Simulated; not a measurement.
Basis-set extrapolation for C$_{5}$H$_{4}$O$_{3}$, SMILES `O=C(O)c1ccco1` (PBE0-D4/def2-TZVP geometry, frozen core). Multiplicity 1, RHF reference.

|  | def2-TZVPP | def2-QZVPP |
| --- | --- | --- |
| HF | -416.416864 | -416.434767 |
| MP2 correlation | -1.470725 | -1.576863 |
| CCSD(T) correlation | -1.550363 | not run |

Energies in hartree. Use E(X) = E(∞) + A·exp(−7.88·√X) for Hartree–Fock and E(X) = E(∞) + B·X^(−2.97) for correlation, with X = 3 and 4, and add CCSD(T) minus MP2 of the smaller set to the MP2 limit.

Problem. What is the CCSD(T) energy at the basis-set limit?

Solution. HF limit: -416.434767 + (-0.017903) × 0.13774 = -416.43723. MP2 limit: -1.576863 + (-0.106138) × 0.74074 = -1.65548. Higher-order term: -1.550363 − (-1.470725) = -0.07964. Total: -418.17235 hartree, 5.58 eV below CCSD(T)/def2-TZVPP.

Wall-clock time of a run on this molecule: PBE0-D4/def2-TZVP vibrational analysis, 2.1 min. It ran on one NVIDIA H100 GPU, with 2 threads of AMD EPYC 7R13. Shared host and GPU; development build.
